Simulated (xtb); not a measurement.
xtb was given this input:
```
$ xtb coord --gfn 2 --chrg 1 --json

# file coord
$coord
     -0.0000000000      -0.0000000000      -2.8820663070  ge
      0.0000000000       0.0000000000       1.7401155058  i
$end
```

Q: Give the HOMO-LUMO gap at the level GFN2-xTB (xtb 6.7.1).

A: 3.29 eV

Q: What is the computed partial charges in atom order (GFN2-xTB)?

A: Ge1 0.68, I2 0.32

Q: Give the total energy at the level GFN2-xTB.

A: -5.3304 Eh
